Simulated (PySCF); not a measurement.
PBE against PBE0 for molecules with a metal or metalloid centre: HOMO–LUMO gap of the Kohn–Sham levels.

Values in eV, from PySCF. Where two bases are given, the first is that of PBE. PBE0 is a level with its own limits.

```json
[
 {"system": "B(CCH)(Cl)2 singlet", "basis": "def2-TZVP", "PBE": "4.07", "PBE0": "6.21", "PBE − PBE0": "-2.14"},
 {"system": "B(Me)2(SiMe3) singlet", "basis": "def2-SVP", "PBE": "3.84", "PBE0": "6.02", "PBE − PBE0": "-2.18"},
 {"system": "Si(CCH)3(OMe) singlet", "basis": "def2-TZVP", "PBE": "4.94", "PBE0": "7.15", "PBE − PBE0": "-2.20"},
 {"system": "Ga(H)(Me)2(HOMe) singlet", "basis": "def2-TZVP", "PBE": "4.95", "PBE0": "7.05", "PBE − PBE0": "-2.10"},
 {"system": "Ga(Me)2(Ph) singlet", "basis": "def2-SVP", "PBE": "4.16", "PBE0": "6.07", "PBE − PBE0": "-1.91"},
 {"system": "Al(H)2(F)(NH3) singlet", "basis": "def2-TZVP", "PBE": "5.11", "PBE0": "7.25", "PBE − PBE0": "-2.14"},
 {"system": "F[SiH2][Ge]([Cl])([Cl])[Cl] singlet", "basis": "def2-TZVP", "PBE": "4.97", "PBE0": "7.10", "PBE − PBE0": "-2.13"},
 {"system": "C[SiH2][NH][Ge]([CH3])([CH3])[CH3] singlet", "basis": "def2-SVP", "PBE": "5.60", "PBE0": "7.82", "PBE − PBE0": "-2.22"},
 {"system": "Si(OH)(SH) singlet", "basis": "def2-TZVP", "PBE": "3.45", "PBE0": "5.29", "PBE − PBE0": "-1.83"},
 {"system": "In(H)(Me)2(OMe2) singlet", "basis": "def2-SVP", "PBE": "4.94", "PBE0": "6.87", "PBE − PBE0": "-1.94"},
 {"system": "Ga(NH2)2(NMe2) singlet", "basis": "def2-TZVP", "PBE": "3.73", "PBE0": "5.87", "PBE − PBE0": "-2.14"},
 {"system": "In(SiH3)3 singlet", "basis": "def2-TZVP", "PBE": "2.86", "PBE0": "4.51", "PBE − PBE0": "-1.64"},
 {"system": "CO[Si](OC)(OC)[S][GeH3] singlet", "basis": "def2-SVP", "PBE": "5.39", "PBE0": "7.58", "PBE − PBE0": "-2.18"},
 {"system": "Sn(Vi)2(OMe)(NH2) singlet", "basis": "def2-SVP", "PBE": "3.79", "PBE0": "6.30", "PBE − PBE0": "-2.51"},
 {"system": "Be(SMe)(OSiH3) singlet", "basis": "def2-TZVP", "PBE": "4.54", "PBE0": "6.49", "PBE − PBE0": "-1.95"},
 {"system": "Ga(NH2)3 singlet", "basis": "def2-TZVP", "PBE": "4.60", "PBE0": "6.90", "PBE − PBE0": "-2.30"},
 {"system": "CO[Si](OC)(OC)[O][GeH3] singlet", "basis": "def2-SVP", "PBE": "6.19", "PBE0": "8.76", "PBE − PBE0": "-2.56"},
 {"system": "Bi(F)(OH)2 singlet", "basis": "def2-TZVP", "PBE": "4.83", "PBE0": "7.26", "PBE − PBE0": "-2.43"},
 {"system": "Sn(Me)(OMe)(NH2)2 singlet", "basis": "def2-TZVP", "PBE": "4.18", "PBE0": "6.62", "PBE − PBE0": "-2.44"},
 {"system": "Sr(F)2 singlet", "basis": "def2-TZVP", "PBE": "4.19", "PBE0": "6.62", "PBE − PBE0": "-2.43"},
 {"system": "Si(H)2(Cl)2 singlet", "basis": "def2-TZVP", "PBE": "6.73", "PBE0": "9.05", "PBE − PBE0": "-2.32"},
 {"system": "Al(Me)2(Cl) singlet", "basis": "def2-TZVP", "PBE": "5.18", "PBE0": "7.25", "PBE − PBE0": "-2.06"},
 {"system": "cyclotrisilazane singlet", "basis": "def2-TZVP", "PBE": "5.30", "PBE0": "7.46", "PBE − PBE0": "-2.15"},
 {"system": "selenophene singlet", "basis": "def2-TZVP", "PBE": "4.38", "PBE0": "6.25", "PBE − PBE0": "-1.88"}
]
```

### Question
What do these rows say about the size and sign of the difference from PBE0?

### Answer
The mean difference from PBE0 is -2.16 eV (median -2.15) and the mean absolute one 2.16 eV (median 2.15); PBE lies above in 0 and below in 24 of 24 cases. It is closest for In(SiH3)3 singlet (-1.64), Si(OH)(SH) singlet (-1.83), selenophene singlet (-1.88) and furthest off for CO[Si](OC)(OC)[O][GeH3] singlet (-2.56), Sn(Vi)2(OMe)(NH2) singlet (-2.51), Sn(Me)(OMe)(NH2)2 singlet (-2.44).
